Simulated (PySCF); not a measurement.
CdCl2, charge +2, triplet, at a GFN2-xTB geometry of the parent state (such geometries of metal compounds can be far from the true shape) (a state made from the parent by changing its charge; the spin is typed, not shown lowest) (core potentials on Cd); TPSS/def2-SV(P) (PySCF).

Input for PySCF:
```python
from pyscf import gto, scf, dft

mol = gto.M(
    atom='''
Cd   -0.747333    0.298517   -0.472689
Cl    1.834772   -0.118843   -0.374323
Cl    0.275346   -0.724029    1.708975
''',
    basis='def2-sv(p)',
    ecp={'Cd': 'def2-sv(p)'},
    charge=2,
    spin=2,
    verbose=5,
)

mf = dft.UKS(mol)
mf.xc = 'tpss'
mf.kernel()
mf.analyze()
```

Output, abridged:

```
PySCF version 2.14.0

[INPUT] verbose = 5
[INPUT] max_memory = 4000
[INPUT] num. atoms = 3
[INPUT] num. electrons = 52
[INPUT] charge = 2
[INPUT] spin (= nelec alpha-beta = 2S) = 2
[INPUT] symmetry False subgroup None
[INPUT] Mole.unit = angstrom
[INPUT] Symbol           X                Y                Z      unit          X                Y                Z       unit  Magmom
[...]
[INPUT] ---------------- BASIS SET ----------------
[INPUT] l, kappa, [nprim/nctr], expnt,             c_1 c_2 ...
[INPUT] Cl
[...]
                                1571.7365221      0.014754727977
                                357.12065523      0.066679112875
                                100.25185935      0.17228924084
                                30.812727554      0.158837861
[...]
                                5.7045760975      0.60841752753
                                2.3508376809      0.54352153355
[...]
                                72.102015515      -0.063563355471
                                22.532680262      -0.24016428276
                                7.8991765444      -0.47798866557
                                2.8767268321      -0.38515850005
[...]
[INPUT] Cd
[...]
                                7.837523          2.6110318971
                                5.089194          0.10748428949
[...]
                                3.936655          1.1003682332
                                1.3569243142      0.65366639411
                                0.58791569541     0.24632369113
[...]
                                3.2935059133      0.22596399568
                                1.4503676025      0.45294402972
                                0.59373316766     0.392189719582
[...]
nuclear repulsion = 194.717338490778
number of shells = 26
number of NR pGTOs = 122
number of NR cGTOs = 60
basis = def2-sv(p)
ecp = {'Cd': 'def2-sv(p)'}

******** <class 'pyscf.dft.uks.UKS'> ********
method = UKS
initial guess = minao
damping factor = 0
level_shift factor = 0
DIIS = <class 'pyscf.scf.diis.CDIIS'>
diis_start_cycle = 1
diis_space = 8
diis_damp = 0
SCF conv_tol = 1e-09
SCF conv_tol_grad = None
SCF max_cycles = 50
direct_scf = True
direct_scf_tol = 1e-13
number electrons alpha = 27  beta = 25
XC library pyscf.dft.libxc version 7.1.2
    S. Lehtola, C. Steigemann, M. J. T. Oliveira, and M. A. L. Marques,  SoftwareX 7, 1–5 (2018)
XC functionals = tpss
    J. Tao, J. P. Perdew, V. N. Staroverov, and G. E. Scuseria,  Phys. Rev. Lett. 91, 146401 (2003)
    J. P. Perdew, J. Tao, V. N. Staroverov, and G. E. Scuseria,  J. Chem. Phys. 120, 6898 (2004)
    J. Tao, J. P. Perdew, V. N. Staroverov, and G. E. Scuseria,  Phys. Rev. Lett. 91, 146401 (2003)
    J. P. Perdew, J. Tao, V. N. Staroverov, and G. E. Scuseria,  J. Chem. Phys. 120, 6898 (2004)
radial grids:
    Treutler-Ahlrichs [JCP 102, 346 (1995); DOI:10.1063/1.469408] (M4) radial grids

becke partition: Becke, JCP 88, 2547 (1988); DOI:10.1063/1.454033
pruning grids: <function nwchem_prune>
grids dens level: 3
symmetrized grids: False
atomic radii adjust function: <function treutler_atomic_radii_adjust>
small_rho_cutoff = 0
Set gradient conv threshold to 3.16228e-05
Density of valence part of ANO basis will be used as initial guess for Cd
atom Cd rad-grids = 95, ang-grids = [ 50  50  50  50  50  50  50  50  50  50  50  50  50  50  50  50  50  50
  50  50  50  50  50  50  50  50  50  50  86  86  86  86  86  86  86  86
  86  86  86  86  86  86  86  86 350 350 350 350 350 350 350 350 350 350
 350 434 434 434 434 434 434 434 434 434 434 434 434 434 434 434 434 434
 434 434 434 434 350 350 350 350 350 350 350 350 350 350 350 350 350 350
 350 350 350 350 350]
atom Cl rad-grids = 80, ang-grids = [ 50  50  50  50  50  50  50  50  50  50  50  50  50  50  50  50  50  50
  50  50  50  50  50  50  86  86  86  86  86  86  86  86  86  86  86  86
  86 350 350 350 350 350 350 350 350 350 434 434 434 434 434 434 434 434
[...]
converged SCF energy = -1086.90333584528  <S^2> = 2.0047427  2S+1 = 3.0031601
Total Energy =                       -1086.903335845283209
[...]
1 Cl 4py         0.22183   0.06740   0.06039   0.01305   0.00076
1 Cl 4pz        -0.45315  -0.00546  -0.32202  -0.00669  -0.00032
1 Cl 3dxy       -0.10781  -0.08852  -0.01568  -0.03056  -0.00019
1 Cl 3dyz        0.04294   0.04109   0.09871   0.00327   0.00006
1 Cl 3dz^2      -0.18290  -0.18907  -0.05840  -0.05868  -0.00040
1 Cl 3dxz        0.15567   0.08150   0.18157   0.01430   0.00020
1 Cl 3dx2-y2     0.15342   0.19926  -0.17456   0.08533   0.00048
2 Cl 1s          0.00011  -0.00044  -0.00060  -0.00009   0.00001
2 Cl 2s         -0.00029   0.00177   0.00217   0.00011   0.00003
2 Cl 3s          0.00174  -0.00299  -0.00023   0.00239  -0.00343
2 Cl 4s          0.00693   0.16517   0.23638   0.01710   0.00145
2 Cl 2px        -0.00309   0.00098  -0.00088   0.00015  -0.00001
2 Cl 2py         0.00059  -0.00112  -0.00113  -0.00016   0.00001
2 Cl 2pz        -0.00035   0.00245   0.00314   0.00034  -0.00002
2 Cl 3px         0.02075  -0.00349   0.00404  -0.00031  -0.00097
2 Cl 3py        -0.00367   0.00631   0.00288   0.00007   0.00120
2 Cl 3pz         0.00153  -0.01422  -0.00864  -0.00001  -0.00265
2 Cl 4px         0.54414  -0.15869   0.16817  -0.03040  -0.00164
2 Cl 4py        -0.09279   0.17896   0.17326   0.02903   0.00171
2 Cl 4pz         0.04117  -0.39899  -0.49877  -0.06446  -0.00392
2 Cl 3dxy        0.10344  -0.08499   0.01791  -0.02937  -0.00014
2 Cl 3dyz        0.07992  -0.11950  -0.15361  -0.05599  -0.00020
2 Cl 3dz^2      -0.05110   0.11843   0.16346   0.05438   0.00024
2 Cl 3dxz       -0.26511   0.22563  -0.13281   0.06754   0.00043
2 Cl 3dx2-y2     0.03087  -0.04620   0.09170  -0.00472  -0.00010

spin_pop of  0 Cd 4s       -0.00004
spin_pop of  0 Cd 5s       -0.03196
spin_pop of  0 Cd 6s       -0.00174
spin_pop of  0 Cd 7s       -0.00038
spin_pop of  0 Cd 8s       -0.00018
spin_pop of  0 Cd 4px      -0.00003
spin_pop of  0 Cd 4py       0.00009
spin_pop of  0 Cd 4pz      -0.00008
spin_pop of  0 Cd 5px      -0.00068
spin_pop of  0 Cd 5py      -0.00050
spin_pop of  0 Cd 5pz      -0.00037
spin_pop of  0 Cd 6px      -0.00129
spin_pop of  0 Cd 6py      -0.00133
spin_pop of  0 Cd 6pz      -0.00312
spin_pop of  0 Cd 4dxy      0.00206
spin_pop of  0 Cd 4dyz      0.00192
spin_pop of  0 Cd 4dz^2     0.00033
spin_pop of  0 Cd 4dxz      0.00106
spin_pop of  0 Cd 4dx2-y2    0.00032
spin_pop of  0 Cd 5dxy     -0.00045
spin_pop of  0 Cd 5dyz     -0.00025
spin_pop of  0 Cd 5dz^2    -0.00037
spin_pop of  0 Cd 5dxz     -0.00016
spin_pop of  0 Cd 5dx2-y2   -0.00017
spin_pop of  1 Cl 1s        0.00000
spin_pop of  1 Cl 2s       -0.00001
spin_pop of  1 Cl 3s        0.00114
spin_pop of  1 Cl 4s        0.00011
spin_pop of  1 Cl 2px       0.00000
spin_pop of  1 Cl 2py       0.00002
spin_pop of  1 Cl 2pz       0.00002
spin_pop of  1 Cl 3px       0.13833
spin_pop of  1 Cl 3py       0.45902
spin_pop of  1 Cl 3pz       0.41750
spin_pop of  1 Cl 4px       0.00043
spin_pop of  1 Cl 4py       0.00140
spin_pop of  1 Cl 4pz       0.00115
spin_pop of  1 Cl 3dxy      0.00009
spin_pop of  1 Cl 3dyz      0.00005
spin_pop of  1 Cl 3dz^2     0.00016
spin_pop of  1 Cl 3dxz     -0.00013
spin_pop of  1 Cl 3dx2-y2    0.00008
spin_pop of  2 Cl 1s        0.00000
spin_pop of  2 Cl 2s       -0.00001
spin_pop of  2 Cl 3s        0.00116
spin_pop of  2 Cl 4s       -0.00010
spin_pop of  2 Cl 2px       0.00001
spin_pop of  2 Cl 2py       0.00002
spin_pop of  2 Cl 2pz       0.00001
spin_pop of  2 Cl 3px       0.24501
spin_pop of  2 Cl 3py       0.44143
spin_pop of  2 Cl 3pz       0.32721
spin_pop of  2 Cl 4px       0.00074
spin_pop of  2 Cl 4py       0.00139
spin_pop of  2 Cl 4pz       0.00084
spin_pop of  2 Cl 3dxy      0.00003
spin_pop of  2 Cl 3dyz      0.00004
spin_pop of  2 Cl 3dz^2     0.00006
spin_pop of  2 Cl 3dxz     -0.00003
spin_pop of  2 Cl 3dx2-y2    0.00013
In total            27.00000 | 25.00000

WARN: System has nonzero charge 2; the dipole moment is origin-dependent.
Location of origin: [0. 0. 0.]

Dipole moment(X, Y, Z, Debye): -1.94064,  0.77506, -1.22715
```
